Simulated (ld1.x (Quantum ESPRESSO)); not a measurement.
How hard is this Tm (Z = 69) TM potential?

- Element: thulium
- Generator: ld1.x (Quantum ESPRESSO) 7.5
- Type: norm-conserving Troullier–Martins (Kleinman–Bylander form)
- Functional: Wu–Cohen
- Relativity: scalar-relativistic
- Frozen core: [Kr] 4d10
- Valence charge: 23
- Reference configuration: 4f13 5s2 5p6 5d0 6s2 6p0
- Partial waves: 5s (bound): rc 1.85 bohr; 5p (bound): rc 2.15 bohr; 5d (bound, empty): rc 3.10 bohr; 4f (bound): rc 1.25 bohr
- Local potential: the f channel
- Core correction: a·sin(br)/r model core inside 0.80 bohr

Occupied shells without a wave of their own: 6s. They enter only through the test configuration that unscreens the potential, and ld1.x also counts them in the model core charge.

The pseudo-atom Hamiltonian at the reference potential is diagonalised in spherical Bessel functions j_l(qr) that vanish at 20 bohr, with q² up to the cutoff. All-electron valence levels (Ry): 5s -3.9253, 6s -0.2862, 5p -1.9791, 6p -0.0797, 5d -0.0589, 4f -0.2295.

**Question.** How do the lowest levels (Ry) of each channel move with the cutoff, and are there ghosts?

**Answer.**

| cutoff (Ry) | s #1 | s #2 | s #3 | s #4 | p #1 | p #2 | p #3 | d #1 | d #2 | d #3 | f #1 | f #2 | Σ f·Δε (mRy) |
| --- | --- | --- | --- | --- | --- | --- | --- | --- | --- | --- | --- | --- | --- |
| 8 | -3.8751 | -0.3152 | -0.0011 | 0.1105 | -1.7983 | -0.0681 | 0.0534 | -0.0269 | 0.0654 | 0.1789 | 0.0984 | 0.2131 | 5481.6 |
| 18 | -3.9036 | -0.3530 | -0.0095 | 0.0979 | -1.9784 | -0.0810 | 0.0487 | -0.0587 | 0.0587 | 0.1676 | 0.0984 | 0.2131 | 4419.4 |
| 35 | -10.5368 | -3.9153 | -0.2909 | 0.0027 | -1.9791 | -0.0815 | 0.0485 | -0.0588 | 0.0587 | 0.1676 | 0.0984 | 0.2131 | 4295.8 |
| 55 | -26.1049 | -3.9251 | -0.2933 | 0.0023 | -1.9791 | -0.0999 | 0.0361 | -0.0588 | 0.0587 | 0.1676 | 0.0984 | 0.2130 | 4271.1 |
| 90 | -37.5104 | -3.9253 | -0.2952 | 0.0020 | -10.7313 | -1.9791 | -0.0803 | -0.0588 | 0.0587 | 0.1676 | 0.0984 | 0.2130 | 4266.7 |
| 140 | -40.4966 | -3.9253 | -0.2972 | 0.0017 | -17.5010 | -1.9791 | -0.0805 | -1.4640 | -0.0588 | 0.0587 | 0.0983 | 0.2095 | 4261.5 |
| 230 | -40.6367 | -3.9253 | -0.2979 | 0.0015 | -18.3876 | -1.9791 | -0.0806 | -2.8406 | -0.0588 | 0.0587 | -0.2244 | 0.0985 | 65.3 |
| 400 | -40.6453 | -3.9253 | -0.2979 | 0.0015 | -18.3930 | -1.9791 | -0.0806 | -2.8483 | -0.0588 | 0.0587 | -0.2294 | 0.0985 | 0.0 |

Result: ghost states, extra bound levels that the all-electron valence spectrum of the same l lacks: s at -553.0 eV, p at -250.2 eV, d at -38.8 eV (a true bound ghost makes a file unfit for plane-wave use); 10 mRy is reached at 300 Ry and 1 mRy at over 300 Ry.

Note: ghost states, extra bound levels that the all-electron valence spectrum of the same l lacks: s at -553.0 eV, p at -250.2 eV, d at -38.8 eV. A true bound ghost makes a file unfit for plane-wave use. ld1.x takes every shell without a wave as core, so the model core holds the 6s electrons as well and exchange and correlation see them twice. This cancels in the reference configuration, but the file is broken for other ones, and its errors say nothing about a proper core correction. 3 of 7 tests not solved or not reliable.

Cost: the calculation behind this took 5.1 s of wall time on one thread (processor not recorded).
